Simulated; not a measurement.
Reactions of `Cl[CH2][GeH]([Cl])[Cl]`.

Calculated with an electronic-structure code (gas phase, PBE0-D4/def2-TZVP geometries, no zero-point term in ΔE). CCSD(T)/CBS adds triple-zeta CCSD(T) − MP2 to the extrapolated MP2 energy (def2 sets, frozen cores). This one scheme is used for every species, atoms too. No spin–orbit coupling; open shells (•) take unrestricted orbitals. Spin–orbit coupling would lower the free atoms: a little for C, Cl; clearly for Ge. Bonds to Br, Ge are less sure, by a few kJ/mol each and by 10 to 20 or more in all where they break to atoms, as the def2 sets lack core-valence functions. Scalar relativity is left out up to krypton. One conformer a species, not always the lowest.

Problem. Order these by ΔE at CCSD(T)/CBS, lowest first. (Best estimate.)
A. `Cl[CH2][GeH]([Cl])[Cl]` + HBr → `[Cl][GeH]([Cl])[Br]` + `CCl`
B. `Cl[CH2][GeH]([Cl])[Cl]` + H₂O → `[OH][GeH]([Cl])[CH2]Cl` + HCl
C. `Cl[CH2][GeH]([Cl])[Cl]` → `ClCCl` + `[Cl][GeH]`
D. `Cl[CH2][GeH]([Cl])[Cl]` + HCl → `[Cl][GeH]([Cl])[Cl]` + `CCl`
E. `Cl[CH2][GeH]([Cl])[Cl]` + H₂S → `[SH][GeH]([Cl])[Cl]` + `CCl`
F. `Cl[CH2][GeH]([Cl])[Cl]` + H₂ → `[CH3][GeH]([Cl])[Cl]` + HCl
G. `Cl[CH2][GeH]([Cl])[Cl]` → `[CH2]` (triplet) + `[Cl][GeH]([Cl])[Cl]`
H. `Cl[CH2][GeH]([Cl])[Cl]` → C• + 3 Cl• + Ge• + 3 H•

Solution. F (-108.3 kJ/mol), A (-90.1 kJ/mol), D (-81.9 kJ/mol), E (-61.2 kJ/mol), B (+36.1 kJ/mol), C (+243.3 kJ/mol), G (+327.6 kJ/mol), H (+2494.9 kJ/mol).

Largest T1 diagnostic: 0.013, for `[Cl][GeH]`.

Wall times of runs on species here (2 to 9 atoms): PBE0-D4/def2-TZVP relaxation (15 runs), 0.15 to 50 s each on 2 to 4 threads, plus one NVIDIA H100 GPU for one of the runs; PBE0-D4/def2-TZVP vibrational analysis (14 runs), 0.15 s to 2.7 min each on 2 to 4 threads, plus one NVIDIA H100 GPU for one of the runs. They ran on various AMD EPYC and Arm Neoverse processors (where recorded). Some hosts and some GPUs were shared, so the times are rough. The program was a development build.
